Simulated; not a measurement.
Question: All-electron atom: Np II in [Rn] 5f4 6d1 7s1 (the NIST ground configuration). Method: Dirac Kohn-Sham, LDA (Slater exchange, Perdew-Wang correlation), spin-unpolarised, spherical densities, finite nucleus; open shells fill j = l - 1/2 first; Fermi nuclear charge, rms radius 5.7436 fm; computed with a radial shooting solver on a logarithmic mesh with Libxc functionals. Some entries of the table are withheld. Estimate them.

orbital  occ.  eigenvalue (hartree)  r(max) (bohr)  <r> (bohr)
1s1/2       2             -4360.454       0.007979     0.01345
2s1/2       2             -818.0477        0.04781     0.05565
2p1/2       2             -790.2285        0.03398     0.04496
2p3/2       4             -641.9663        0.04304     0.05532
3s1/2       2             -207.4117         0.1350      0.1449
3p1/2       2             -194.5185         0.1248      0.1360
3p3/2       4             -160.2676         0.1428      0.1546
3d3/2       4             -139.5048         0.1096      0.1332
3d5/2       6             -132.5888         0.1144      0.1387
4s1/2       2             -53.33491         0.3002      0.3148
4p1/2       2             -47.46699         0.2958      0.3127
4p3/2       4             -38.47873         0.3307      0.3496
4d3/2       4             -29.04084         0.3182      0.3458
4d5/2       6             -27.39210         0.3282      0.3568
4f5/2       6             -14.96962         0.2781      0.3449
4f7/2       8             -14.53583         0.2824      0.3503
5s1/2       2             -12.10987         0.6216      0.6535
5p1/2       2              -9.80013         0.6384      0.6785
5p3/2       4              -7.63069         0.7110      0.7583
5d3/2       4              -4.22889            (1)      0.8469
5d5/2       6              -3.90648            (2)      0.8752
6s1/2       2              -2.04649          1.320       1.441
6p1/2       2              -1.37347          1.438       1.610
6p3/2       4              -1.01918          1.637       1.854
5f5/2       4              -0.39186          1.014       1.390
5f7/2       0              -0.35651          1.034       1.436
7s1/2       1              -0.35389          3.272       3.689
6d3/2       1                   (3)          2.263       2.849
6d5/2       0                   (4)          2.377       2.995

Answer: 
(1) 5d3/2 r(max) (bohr): 0.7666
(2) 5d5/2 r(max) (bohr): 0.7904
(3) 6d3/2 eigenvalue (hartree): -0.30793
(4) 6d5/2 eigenvalue (hartree): -0.28552

Cost: the calculation behind this took 0.3 s (wall time) on one thread (processor not recorded).
